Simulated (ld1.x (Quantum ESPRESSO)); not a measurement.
Pseudopotential generation for W: PAW, PBE, fully relativistic.

ld1.x (Quantum ESPRESSO) 7.5 was run on this input:

```
&input
   title='W', zed=74., rel=2, dft='PBE', iswitch=3,
   config='[Xe] 4f14 5d4 6s1 6p1', rel_dist='average',
   nld=7, rlderiv=2.90, eminld=-8.0, emaxld=5.0, deld=0.04
 /
 &inputp
   pseudotype=3, lpaw=.true., tm=.true., lloc=-1, rcloc=0.85,
   nlcc=.true., new_core_ps=.true.,
   which_augfun='BG', rmatch_augfun=0.70,
   file_pseudopw='W.UPF', file_wfcaegen='ae.wfc', file_wfcncgen='nc.wfc', file_beta='beta', file_chi='chi', file_wfcusgen='us.wfc'
 /
8
5S  1  0   2.00   0.00  1.40  1.70  0.0
6S  2  0   1.00   0.00  1.40  1.70  0.0
5P  2  1   6.00   0.00  2.20  2.65  0.0
6P  3  1   1.00   0.00  2.20  2.65  0.0
5D  3  2   4.00   0.00  1.50  1.85  0.0
5D  3  2   0.00   3.40  1.50  1.85  0.0
4F  4  3  14.00   0.00  0.65  0.90  0.0
4F  4  3   0.00   0.10  0.65  0.90  0.0
 &test
   configts(1)='4f14 5s2 5p6 5d4 6s1 6p1'
 /
```

Command:

```bash
ld1.x < W.in > W.out
```

Output (shortened: banner, matrices, multipoles, cross overlaps and the repeated all-electron block are left out):

```
[... start of the log left out ...]
     Wfc 6P LC norm =  0.99997923 SC norm =  0.00001755 missing  0.00000322
     Speed at rcutus      0.396 a.u.,  v/c =  0.002893,  (v/c)^2 =  0.00000837

     Wfc 5D LC norm =  0.99986882 SC norm =  0.00013115 missing  0.00000003
     Speed at rcutus      1.027 a.u.,  v/c =  0.007491,  (v/c)^2 =  0.00005611

     Wfc 5D LC norm =  0.99987907 SC norm =  0.00011849 missing  0.00000244
     Speed at rcutus      1.036 a.u.,  v/c =  0.007562,  (v/c)^2 =  0.00005718

     Wfc 4F LC norm =  0.99901828 SC norm =  0.00098172 missing  0.00000000
     Speed at rcutus      2.551 a.u.,  v/c =  0.018619,  (v/c)^2 =  0.00034667

     Wfc 4F LC norm =  0.99904034 SC norm =  0.00095965 missing  0.00000000
     Speed at rcutus      2.607 a.u.,  v/c =  0.019023,  (v/c)^2 =  0.00036187
      Wfc-us  5S rcutus= 1.684  Estimated cut-off energy=    19.44 Ry
      Wfc-us  6S rcutus= 1.684  Estimated cut-off energy=    38.95 Ry
      Wfc-us  5P rcutus= 2.640  Estimated cut-off energy=    13.07 Ry
      Wfc-us  5P rcutus= 2.640  Estimated cut-off energy=    12.85 Ry
      Wfc-us  6P rcutus= 2.640  Estimated cut-off energy=    10.16 Ry
      Wfc-us  6P rcutus= 2.640  Estimated cut-off energy=     9.86 Ry
      Wfc-us  5D rcutus= 1.861  Estimated cut-off energy=    32.86 Ry
      Wfc-us  5D rcutus= 1.861  Estimated cut-off energy=    32.73 Ry
      Wfc-us  5D rcutus= 1.861  Estimated cut-off energy=    56.29 Ry
      Wfc-us  5D rcutus= 1.861  Estimated cut-off energy=    55.03 Ry
      Wfc-us  4F rcutus= 0.901  Estimated cut-off energy=   196.29 Ry
      Wfc-us  4F rcutus= 0.901  Estimated cut-off energy=   196.07 Ry
      Wfc-us  4F rcutus= 0.901  Estimated cut-off energy=   248.07 Ry
      Wfc-us  4F rcutus= 0.901  Estimated cut-off energy=   239.48 Ry
           3        1274        1273   99.080723502108043

 %%%%%%%%%%%%%%%%%%%%%%%%%%%%%%%%%%%%%%%%%%%%%%%%%%%%%%%%%%%%%%%%%%%%%%%%%%%%%%
     Error in routine compute_chi (1):
     n is too large
 %%%%%%%%%%%%%%%%%%%%%%%%%%%%%%%%%%%%%%%%%%%%%%%%%%%%%%%%%%%%%%%%%%%%%%%%%%%%%%

     stopping ...
```

The run stopped because near the origin the numerical χ = (ε − T − V_loc)φ did not join its small-r series within 0.05 bohr.

The run took about 0.14 s on one core of a shared server CPU.
